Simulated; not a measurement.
One change: `BN([SiH](C)C)[SiH](C)C` becomes `BN([SiH2]C)[SiH](C)C`.

PBE0-D4/def2-TZVP geometries, multiplicity 1. Each molecule was computed in one conformer, which needn't be the lowest.

```csv
property,`BN([SiH](C)C)[SiH](C)C`
LUMO energy (B3LYP/def2-TZVPP) / eV,-0.48
HOMO energy (ωB97M-V/def2-TZVPP) / eV,-10.10
HOMO–LUMO gap (ωB97M-V/def2-TZVPP) / eV,11.62
LUMO energy (PBE0/def2-TZVPP) / eV,-0.26
size of the dipole moment (ωB97M-V/def2-TZVPP) / D,1.66
HOMO–LUMO gap (PBE0/def2-TZVPP) / eV,7.58
```

(1) What does the change do to each property? (An estimate is asked.)

## Answers

(1) The calculation gave: 
```tsv
property	`BN([SiH2]C)[SiH](C)C`	shift
LUMO energy (B3LYP/def2-TZVPP) / eV	-0.56	-0.08
HOMO energy (ωB97M-V/def2-TZVPP) / eV	-10.22	-0.12
HOMO–LUMO gap (ωB97M-V/def2-TZVPP) / eV	11.67	0.05
LUMO energy (PBE0/def2-TZVPP) / eV	-0.34	-0.08
size of the dipole moment (ωB97M-V/def2-TZVPP) / D	1.71	0.05
HOMO–LUMO gap (PBE0/def2-TZVPP) / eV	7.63	0.05
```

With PBE0 the HOMO falls by 0.13 eV and the LUMO falls by 0.08 eV, so the gap widens by about 0.05 eV. PBE moves the HOMO by -0.12 eV and ωB97M-V by -0.12 eV. Dipoles are sizes alone; their direction can turn.

Positive LUMOs are unbound, so they and the gaps depend on the basis.

B3LYP here is the variant with VWN-RPA as its local correlation; programs differ in this.

Wall times of runs on species here (21 to 24 atoms): PBE0-D4/def2-TZVPP single point (2 runs), 3.9 to 9 s each; B97M-V/def2-TZVPP single point (2 runs), 5.5 to 9 s each; wB97M-V/def2-TZVPP single point (2 runs), 9.5 to 11 s each; PBE0-D4/def2-TZVP relaxation (2 runs), 31 to 52 s each. They ran on one NVIDIA H100 GPU, with 4 threads of AMD EPYC 7R13. The hosts and some GPUs were shared with other jobs. The program was a development build.
